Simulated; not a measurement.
The numbers below are computed, except where a source is named.
Question: Successive ionisation energies (eV) of one element, from differences of total energies of ions in their ground configurations, starting at charge 22: 584.26, 614.51, 645.02, 675.75, 706.66, 844.34, 876.49, 908.21, 949.85, 982.89, 1015.5, 1108.6, 1145.8, 1537.3, 1604.9, 1673.3, 1742.7, 1813.0, 1884.1, 1956.1, 2048.3, 2123.2. Level of theory: non-relativistic Kohn-Sham, TPSS, spin-polarised, spherical densities, point nucleus; open shells are filled with parallel spins first (spin-orbit coupling, left out, can overturn this in heavy ions); meta-GGA in the generalised Kohn-Sham scheme; relativity is left out, which matters for an element this heavy (a radial shooting solver on a logarithmic mesh with Libxc functionals). Which element is it?

Answer: Americium (Z = 95). The first species listed is Am22+ in [Xe] 4f14 5d5, the last Am43+ in [Kr] 4d10 4f6.

Timing: 23 timed runs behind this needed 0.16 to 0.28 s of wall time each (median 0.21 s), on one thread (processor not recorded).
